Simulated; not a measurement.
Reactions of `CCCC(=O)O`.

Program: an electronic-structure code. Geometries: PBE0-D4/def2-TZVP. ΔE: electronic, gas phase. CBS: MP2 limit from def2 TZ/QZ plus the TZ coupled-cluster correction, frozen cores. This one scheme is used for every species, atoms too. Double bonds are as drawn, so ΔE can hold a change between cis and trans. Functionals use def2-TZVPP. No spin–orbit coupling; open shells (•) take unrestricted orbitals. Spin–orbit coupling would lower the free atoms: a little for C, O. def2 core potentials past Kr. Bonds to In are less sure, by a few kJ/mol each and by 10 to 20 or more in all where they break to atoms, as the def2 sets lack core-valence functions. One conformer a species, not always the lowest.

```tsv
reaction	PBE0-D4 (kcal/mol)	MP2/CBS(def2) (kcal/mol)	B2PLYP (kcal/mol)	CCSD(T)/CBS(def2) (kcal/mol)
`CCCC(=O)O` + `CNC` → `CCCC(=O)N(C)C` + H₂O	-4.5	-6.7	-2.8	-5.2
`CCCC(=O)O` + `[CH3][In]([OH])[Cl]` → `CC[O][In]([CH3])[Cl]` + `CC(=O)O`	7.9	9.9	7.5	8.7
`CCCC(=O)O` + `BO` → `BOCCC` + `O=CO`	15.5	16.9	14.1	15.7
`CCCC(=O)O` + CH₃OH → `CCCC(=O)OC` + H₂O	-3.4	-5.0	-3.5	-4.7
`CCCC(=O)O` → 4 C• + 8 H• + 2 O•	1399.9	1418.5	1378.5	1390.8
`CCCC(=O)O` + `C/C=C\CC` → `C/C=C(/C)CC` + `CCC(=O)O`	-3.7	-3.7	-3.1	-3.2
`CCCC(=O)O` + H₂S → `O=C(O)CS` + `CC`	4.2	4.9	3.9	5.3
`CCCC(=O)O` + CH₃SH → `CCCSC` + `O=CO`	6.5	5.6	6.9	6.8
`CCCC(=O)O` → `C1COCOC1`	29.3	31.6	32.3	30.0
`CCCC(=O)O` + `CC=N` → `C/C=N/C(=O)O` + `CCC`	-2.3	-0.3	-2.1	-0.1
```

Largest T1 diagnostic: 0.016, for `O=CO`.

Wall-clock times of runs on species here (3 to 21 atoms): PBE0-D4/def2-TZVPP single point (24 runs), 0.2 to 4.3 s each on 2 to 4 threads, plus one NVIDIA H100 GPU for 6 of the runs; PBE0-D4/def2-TZVP vibrational analysis (17 runs), 0.8 s to 4.7 min each on 2 to 4 threads. They ran on various AMD EPYC, Arm Neoverse and Intel Xeon processors (where recorded). Some hosts and some GPUs were shared, so the times are rough. The program was a development build.
